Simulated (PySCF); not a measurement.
The aim was a calculation of C4H11Al, singlet, geometry from GFN2-xTB (such geometries of metal compounds can be far from the true shape) with BHANDHLYP/6-31G in PySCF.

Input for PySCF:
```python
from pyscf import gto, scf, dft

mol = gto.M(
    atom='''
Al   -1.41192386    1.70906599    0.96838008
H    -1.43186641    2.30223492    2.40113179
H    -2.02285938    2.65102295   -0.10132588
C    -0.61147894   -0.05883255    0.51296652
C     0.80971534    0.12105695   -0.06564121
C     1.49330623   -1.19817963   -0.43503184
C     0.85347629   -1.89236746   -1.63218390
H    -0.54209409   -0.73166408    1.38374958
H    -1.21668506   -0.60374595   -0.22857445
H     0.76392517    0.76077524   -0.95357808
H     1.43045346    0.64141605    0.67220021
H     2.54183083   -0.99347916   -0.66749635
H     1.47237059   -1.86820281    0.42822732
H     0.83473568   -1.22591116   -2.49212019
H    -0.16606661   -2.19937723   -1.41254032
H     1.42115263   -2.78099061   -1.89927218
''',
    basis='6-31g',
    verbose=4,
)

mf = dft.RKS(mol)
mf = mf.define_xc_('0.5*HF + 0.5*B88, LYP', xctype='GGA')
mf.kernel()
```

What the program printed (banner, timings and long lists left out):

```
PySCF version 2.14.0

[INPUT] verbose = 4
[INPUT] num. atoms = 16
[INPUT] num. electrons = 48
[INPUT] charge = 0
[INPUT] spin (= nelec alpha-beta = 2S) = 0
[INPUT] symmetry False subgroup None
[INPUT] Mole.unit = angstrom
[INPUT] Symbol           X                Y                Z      unit          X                Y                Z       unit  Magmom
[...]
nuclear repulsion = 211.110380760502
number of shells = 49
number of NR pGTOs = 178
number of NR cGTOs = 71
basis = 6-31g
ecp = {}

******** <class 'pyscf.dft.rks.RKS'> ********
method = RKS
initial guess = minao
damping factor = 0
level_shift factor = 0
DIIS = <class 'pyscf.scf.diis.CDIIS'>
diis_start_cycle = 1
diis_space = 8
diis_damp = 0
SCF conv_tol = 1e-09
SCF conv_tol_grad = None
SCF max_cycles = 50
direct_scf = True
direct_scf_tol = 1e-13
XC library pyscf.dft.libxc version 7.1.2
    S. Lehtola, C. Steigemann, M. J. T. Oliveira, and M. A. L. Marques,  SoftwareX 7, 1–5 (2018)
XC functionals = LDA,VWN
    P. A. M. Dirac,  Math. Proc. Cambridge Philos. Soc. 26, 376 (1930)
    F. Bloch,  Z. Phys. 57, 545 (1929)
    S. H. Vosko, L. Wilk, and M. Nusair,  Can. J. Phys. 58, 1200 (1980)
radial grids:
    Treutler-Ahlrichs [JCP 102, 346 (1995); DOI:10.1063/1.469408] (M4) radial grids

becke partition: Becke, JCP 88, 2547 (1988); DOI:10.1063/1.454033
pruning grids: <function nwchem_prune>
grids dens level: 3
symmetrized grids: False
atomic radii adjust function: <function treutler_atomic_radii_adjust>
small_rho_cutoff = 0
Set gradient conv threshold to 3.16228e-05
Initial guess from minao.
tot grids = 183544
init E= -379.980851815486
[...]
cycle= 1 E= -380.056550938475  delta_E= -0.0757  |g|= 0.341  |ddm|= 3.49
[...]
cycle= 2 E= -380.052640116048  delta_E= 0.00391  |g|= 0.325  |ddm|= 0.926
[...]
cycle= 3 E= -380.079249778866  delta_E= -0.0266  |g|= 0.14  |ddm|= 0.621
[...]
cycle= 4 E= -380.084606572909  delta_E= -0.00536  |g|= 0.0275  |ddm|= 0.211
[...]
cycle= 5 E= -380.084860294623  delta_E= -0.000254  |g|= 0.0105  |ddm|= 0.0481
[...]
cycle= 6 E= -380.084890059317  delta_E= -2.98e-05  |g|= 0.00182  |ddm|= 0.0165
[...]
cycle= 7 E= -380.084891259341  delta_E= -1.2e-06  |g|= 0.000415  |ddm|= 0.00442
[...]
cycle= 8 E= -380.08489131137  delta_E= -5.2e-08  |g|= 0.000141  |ddm|= 0.000782
[...]
cycle= 9 E= -380.084891316344  delta_E= -4.97e-09  |g|= 2.19e-05  |ddm|= 0.000168
[...]
cycle= 10 E= -380.084891316545  delta_E= -2.01e-10  |g|= 3.67e-06  |ddm|= 5.98e-05
[...]
Extra cycle  E= -380.084891316543  delta_E= 1.59e-12  |g|= 5.53e-06  |ddm|= 1.39e-05
converged SCF energy = -380.084891316543
```

**Question.** Find the mistake and give the fix.

**Answer.** The hybrid was given through define_xc_ with an HF term. The run ends without an error, but the exact-exchange term is dropped: -380.08489 Eh against -401.26653 Eh for the correct input. Mend: mf.xc = 'bhandhlyp'.
```diff
 mf = dft.RKS(mol)
-mf = mf.define_xc_('0.5*HF + 0.5*B88, LYP', xctype='GGA')
+mf.xc = 'bhandhlyp'
 mf.kernel()
```
